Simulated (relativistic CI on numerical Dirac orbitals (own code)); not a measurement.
Level scheme of Bh XLVII

Computed by Dirac-Coulomb-Breit CI, separate exchange-only KLI orbitals for each configuration, model QED (radiative potential, 1s self-energy scaled to tabulated hydrogen-like ionisation energies), unscaled Slater integrals (own radial code, finite nucleus).

Configuration list (outside the closed core [Kr]): 4d10 4f14 5s, 4d10 4f14 5p, 4d10 4f14 5d, 4d10 4f13 5s2, 4d10 4f14 5f, 4d10 4f12 5s 5p2, 4d10 4f14 5g, 4d10 4f13 5s 5p, 4d10 4f13 5p2, 4d10 4f12 5s2 5p, 4d10 4f12 5s 5d2, 4d10 4f13 5p 5d, 4d10 4f14 6s, 4d10 4f13 5s 5d, 4d9 4f14 5s2, 4d10 4f12 5s2 5d. Levels of other configurations are missing.

The lowest level is 4d10 4f14 5s 2S_1/2, with 100 % of that term; Hund's rules for 4d10 4f14 5s give 2S with J = 1/2, in agreement.

```tsv
No.	Configuration	Term	J	E (Ry)	%	Next component (%)	Landé g
1	4d10 4f14 5s	2S	1/2	0.0000	100		1.995
2	4d10 4f14 5p	2P°	1/2	7.5286	100		0.659
3	4d10 4f14 5p	2P°	3/2	22.5757	100		1.329
4	4d10 4f13 5s2	2F°	7/2	25.0548	100		1.135
5	4d10 4f13 5s2	2F°	5/2	27.1775	100		0.848
6	4d10 4f13 5s 5p	4D	7/2	31.7357	32	27 4F	1.180
7	4d10 4f13 5s 5p	2G	9/2	32.2705	41	33 4G	1.180
8	4d10 4f13 5s 5p	2G	7/2	32.2739	33	27 2F	1.108
9	4d10 4f13 5s 5p	2D	5/2	32.3033	39	26 2F	1.082
10	4d10 4f13 5s 5p	4G	5/2	33.8770	56	16 2F	0.767
11	4d10 4f14 5d	2D	3/2	33.9071	97	1 4d10 4f13 5s 5p 4F	0.790
12	4d10 4f13 5s 5p	2G	7/2	34.4114	42	31 4G	0.986
13	4d10 4f13 5s 5p	2D	5/2	34.4414	29	27 2F	0.984
14	4d10 4f13 5s 5p	4F	3/2	34.4978	45	40 2D	0.659
15	4d10 4f14 5d	2D	5/2	36.5864	100		1.196
16	4d10 4f13 5p2	2F°	7/2	40.2080	37	18 4F°	1.135
17	4d10 4f13 5p2	2F°	5/2	42.3801	42	29 4G°	0.847
18	4d10 4f13 5s 5p	4G	11/2	46.8869	100		1.266
19	4d10 4f13 5s 5p	2D	3/2	47.0320	73	24 4D	0.871
20	4d10 4f13 5s 5p	4D	5/2	47.0808	39	30 2F	1.146
21	4d10 4f13 5s 5p	2F	7/2	47.1579	34	29 4D	1.221
22	4d10 4f13 5s 5p	4F	9/2	47.1695	55	27 2G	1.238
23	4d10 4f13 5s 5p	2D	5/2	47.9270	68	20 2F	1.113
24	4d10 4f13 5s 5p	2G	9/2	47.9940	71	15 4F	1.145
25	4d10 4f13 5s 5p	2F	7/2	48.1839	68	16 2G	1.118
26	4d10 4f13 5s 5p	4D	1/2	48.8929	100		-0.015
27	4d10 4f13 5s 5p	4D	3/2	49.0579	62	24 4F	0.943
28	4d10 4f13 5s 5p	2G	9/2	49.1476	60	36 4G	1.135
29	4d10 4f13 5s 5p	4F	5/2	49.2531	49	21 4D	1.058
30	4d10 4f13 5s 5p	4F	7/2	49.2952	32	29 4G	1.095
```

Energies count from the lowest computed level; ° marks odd parity.

The mean weight of the leading LS term, summed over parents, in these 30 levels is 63 %, and that of the leading jj configuration (from the same eigenvectors) 99 %, so jj coupling describes them better and the LS labels are nominal.

At this charge energies of transitions that change n are usually good to better than 1 %, and those within a shell (Δn = 0) to a few per cent.

LS names give the leading component of a level, which can be under half, so a name can repeat, a term be missing and a line seem to break the LS rules.

Cost: the calculation behind this took 2.7 s (wall time) on one thread (processor not recorded).
